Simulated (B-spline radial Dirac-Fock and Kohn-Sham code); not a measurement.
Form factor and incoherent scattering function of Te⁴⁺

System: tellurium as Te⁴⁺, [Kr] 4d10 5s2, inside a Watson sphere of charge -4 and radius 1.8 Å (a model of the Madelung potential; inside it an electron's potential energy is raised by 32.0 eV).

Input of the calculation (task.json; shells as n, l, electrons):

```json
{"items": [{
  "Z": 52,
  "q": 4,
  "cfg": [[1, 0, 2], [2, 0, 2], [2, 1, 6], [3, 0, 2], [3, 1, 6], [3, 2, 10], [4, 0, 2], [4, 1, 6], [4, 2, 10], [5, 0, 2]],
  "A": 130,
  "rrms": 4.7423,
  "watson": [-4, 1.8],
  "do": ["scatter"],
  "s": [0.0, 0.1, 0.12, 0.14, 0.16, 0.19, 0.23, 0.27, 0.32, 0.37, 0.44, 0.52, 0.62, 0.73, 0.86, 1.01, 1.19, 1.41, 1.66, 1.96, 2.32, 2.73, 3.23],
  "pz": [0, 0.1, 0.2, 0.3, 0.4, 0.5, 0.6, 0.8, 1.0, 1.2, 1.4, 1.6, 1.8, 2.0, 2.5, 3.0, 4.0, 5.0, 7.0, 10.0, 15.0, 20.0, 30.0, 40.0, 60.0, 100.0],
  "hv_scatter": [2000, 5000, 20000, 30000, 50000, 100000, 500000, 1000000]
}]}
```

Command: `python xray_run.py task.json out`

These are calculated numbers from a radial finite-basis atomic code; the model is Dirac-Fock densities. f₀ is the Fourier transform of the spherical electron density, S the Waller-Hartree incoherent function, and s = sin θ/λ. The electron scattering factor follows from the Mott-Bethe formula f_e = 0.023934 Å⁻¹·(Z − f₀)/s².

```
s (Å⁻¹)      f₀       S  f_e (Å)
      0  48.000   0.000        –
    0.1  46.131   2.113   14.048
   0.12  45.375   2.852   11.011
   0.14  44.529   3.615    9.123
   0.16  43.610   4.380    7.844
   0.19  42.130   5.501    6.543
   0.23  40.050   6.927    5.407
   0.27  37.934   8.291    4.618
   0.32  35.345   9.946    3.893
   0.37  32.893  11.553    3.340
   0.44  29.776  13.689    2.747
   0.52  26.714  15.948    2.238
   0.62  23.631  18.561    1.766
   0.73  21.068  21.219    1.389
   0.86  18.844  23.993    1.073
   1.01  16.888  26.606    0.824
   1.19  14.883  29.040    0.627
   1.41  12.611  31.373    0.474
   1.66  10.306  33.545    0.362
   1.96   8.161  35.700    0.273
   2.32   6.516  37.780    0.202
   2.73   5.479  39.633    0.149
   3.23   4.724  41.359    0.108
```

f₀ starts at the number of electrons, 48, and has fallen to half at s ≈ 0.61 Å⁻¹. The sum of ⟨r²⟩ over the electrons is 26.94 bohr². For an ion f_e diverges as s goes to zero, because of the net charge.
